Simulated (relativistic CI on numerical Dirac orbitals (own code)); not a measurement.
Calculated at this level of theory: Dirac-Coulomb-Breit CI, orbitals from a KLI potential per configuration, model QED, unscaled Slater integrals (own radial code, finite nucleus).

The strongest absorption lines from the ground level of an ion, among the configurations computed and to levels below about 276 eV (vacuum wavelength in nm, gf): 5.2880 (0.45), 6.4225 (0.89), 8.7932 (0.93), 9.2255 (1.7), 9.2419 (4.8), 9.2838 (5.7), 12.119 (1.7), 12.633 (2.5).

Which ion is it?
A. Ra²³⁺
B. Th²⁵⁺
C. Rn¹⁹⁺
D. Rn²¹⁺

D. Rn²¹⁺ has 65 electrons and the ground level 4f¹⁴5s²5p³ ²P°3/2; the strongest line goes to 4f¹⁴5s²5p²5d ²D5/2. The pattern of lines fixes the number of electrons, and along that sequence the line energies rise steadily with the charge (about as its square where n changes within one kind of shell, about linearly where n is kept but much faster in heavy ions where fine structure, which grows about as Z⁴, sets the gap, and irregularly where shells cross), which fixes Z. Configurations outside the model, such as inner-shell arrays, can give stronger lines. At this charge energies of transitions that change n are usually good to better than 1 %, and those within a shell (Δn = 0) to a few per cent.

LS names give the leading component of a level, which can be under half, so a name can repeat, a term be missing and a line seem to break the LS rules.

Run time: the calculation behind this needed 5.9 s (wall time) on one thread of Arm Neoverse N1. The host was shared with other jobs.
